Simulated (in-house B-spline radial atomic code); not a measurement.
# Response and correlation of Og

Closed shell [Rn] 5f14 6d10 7s2 7p6. Computed with a B-spline radial code for spherical atoms: Dirac-Hartree-Fock, relativistic RPA (time-dependent Dirac-Hartree-Fock) for the response and second-order many-body perturbation theory for correlation, no-pair Dirac-Coulomb Hamiltonian, finite nucleus, speed of light scaled by 100 (non-relativistic limit).

Command:
```bash
python run_mb.py task.json out
```
Settings (nuclear radius in fm, box in bohr, cutoff in hartree):
```
basis_form          2
Z                   118
core_configuration  [Rn] 5f14 6d10 7s2 7p6
rms_radius          6.13519
mass_number         295
speed_of_light      13703.59991
box_radius          45.0
lmax                7
intervals           66
virtual_cutoff      348100.0
```

Run time, properties included: 39 s on 1 thread of Intel(R) Xeon(R) 6975P-C, with other jobs on the host.

```tsv
multipole (bohr³, bohr⁵, bohr⁷)	uncoupled	coupled RPA
dipole	47.739	?
quadrupole	376.28	504.81
octupole	7396.1	11150
```

Task: What is the coupled dipole polarisability?

Result: 45.664 atomic units, -4 % against the uncoupled value.

Task: Which subshells carry the dipole polarisability?

Result: 7p3/2 65.7 %, 7p1/2 32.8 %, 6d5/2 0.6 %.

Task: What does the dipole shielding factor come to?

Result: The dipole shielding factor is 1.001, against the exact N/Z = 118/118 = 1.000 of the non-relativistic theorem.

Dipole polarisability at imaginary frequency:

```tsv
u (Eh)	α(iu) (bohr³)
0	45.66
0.02	45.54
0.05	44.93
0.1	42.88
0.15	39.93
0.2	36.53
0.3	29.72
0.4	23.94
0.5	19.43
0.7	13.4
1	8.598
1.5	5.072
2	3.471
3	2.004
5	0.9641
10	0.3355
```

Task: What dispersion coefficients follow for two such atoms?

Result: C6 = (3/π)∫α(iu)²du = 686.8 hartree·bohr⁶ and C8 = 39220 hartree·bohr⁸.

Lowest J = 1 odd-parity excitations:

```tsv
energy (eV)	oscillator strength	leading channel	weight
7.3107	4.75e-08	7p1/2 → s1/2	0.393
7.7839	0.508	7p3/2 → s1/2	0.664
7.8963	7.8e-07	7p1/2 → s1/2	0.302
8.7001	1.99e-07	7p1/2 → d3/2	0.5
9.1103	0.915	7p3/2 → d5/2	0.594
9.3381	2.08e-06	7p1/2 → s1/2	0.624
9.3923	0.13	7p3/2 → s1/2	0.661
9.5319	2.64e-08	7p3/2 → d3/2	0.504
```

Second-order correlation energy by the highest angular momentum of the excited pair (hartree): s -0.02425, p -0.2557, d -0.9072, f -2.024, g -3.039, h -1.068, i -0.5024, k -0.2534.

Task: What is the second-order correlation energy at the partial-wave limit?

Result: The listed waves sum to -8.0745 hartree; extrapolating the increments as (l + 1/2)⁻⁴ gives -8.5925 hartree, -1.98 eV per electron.
